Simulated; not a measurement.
Species: Rh2+. Configuration: [Ar] 3d10 4s1 4p6 4d7 5s1 (not the ground configuration).

Method: Dirac Kohn-Sham, LDA (Slater exchange, Perdew-Wang correlation), spin-unpolarised, spherical densities, point nucleus; open shells fill j = l - 1/2 first; computed with a radial shooting solver on a logarithmic mesh with Libxc functionals.

Energy parts (eV):
total: -129968.837
kinetic: 135458.226
electron-nucleus: -313589.516
Hartree: 51782.828
exchange-correlation: -3620.375

Orbitals (lengths in bohr, moments of r in powers of bohr; r(max) is where P^2 peaks; r(90%) holds 90 % of the orbital's charge):
| orbital | occ. | eigenvalue (eV) | <r^2> | r(max) | r(90%) | <r^4> |
|---|---|---|---|---|---|---|
| 1s1/2 | 2 | -23027.56 | 0.001441 | 0.02120 | 0.0586 | 5.384e-06 |
| 2s1/2 | 2 | -3364.186 | 0.02373 | 0.1200 | 0.219 | 0.0009711 |
| 2p1/2 | 2 | -3119.088 | 0.01779 | 0.09294 | 0.197 | 0.0006363 |
| 2p3/2 | 4 | -2974.678 | 0.01913 | 0.09703 | 0.204 | 0.0007245 |
| 3s1/2 | 2 | -625.2127 | 0.1752 | 0.3520 | 0.577 | 0.04724 |
| 3p1/2 | 2 | -529.1713 | 0.1711 | 0.3384 | 0.579 | 0.04743 |
| 3p3/2 | 4 | -504.3013 | 0.1806 | 0.3481 | 0.594 | 0.05271 |
| 3d3/2 | 4 | -333.5680 | 0.1623 | 0.2893 | 0.586 | 0.04992 |
| 3d5/2 | 6 | -328.6565 | 0.1652 | 0.2921 | 0.591 | 0.05162 |
| 4s1/2 | 1 | -110.0519 | 1.061 | 0.8759 | 1.40 | 1.687 |
| 4p1/2 | 2 | -80.3215 | 1.234 | 0.9185 | 1.53 | 2.378 |
| 4p3/2 | 4 | -76.1812 | 1.304 | 0.9428 | 1.58 | 2.658 |
| 4d3/2 | 4 | -31.0665 | 2.209 | 1.095 | 2.13 | 8.906 |
| 4d5/2 | 3 | -30.5630 | 2.255 | 1.105 | 2.15 | 9.284 |
| 4f5/2 | 0 | -4.4180 | 40.95 | 5.008 | 9.13 | 2836 |
| 4f7/2 | 0 | -4.4175 | 40.96 | 5.009 | 9.13 | 2838 |
| 5s1/2 | 1 | -21.9419 | 7.292 | 2.267 | 3.68 | 78.61 |
| 5p1/2 | 0 | -15.7779 | 10.04 | 2.630 | 4.34 | 151.4 |
| 5p3/2 | 0 | -15.3182 | 10.52 | 2.699 | 4.44 | 165.7 |
| 5d3/2 | 0 | -7.7627 | 23.23 | 3.989 | 6.64 | 823.9 |
| 5d5/2 | 0 | -7.7156 | 23.51 | 4.016 | 6.68 | 842.6 |
| 6s1/2 | 0 | -7.9111 | 34.58 | 5.266 | 7.88 | 1681 |

The highest occupied level is 5s1/2 at -21.942 eV. The density falls to 0.001 e/bohr^3 at r = 3.77 bohr.

The calculation behind this took 0.13 s (wall time) on one thread (processor not recorded).
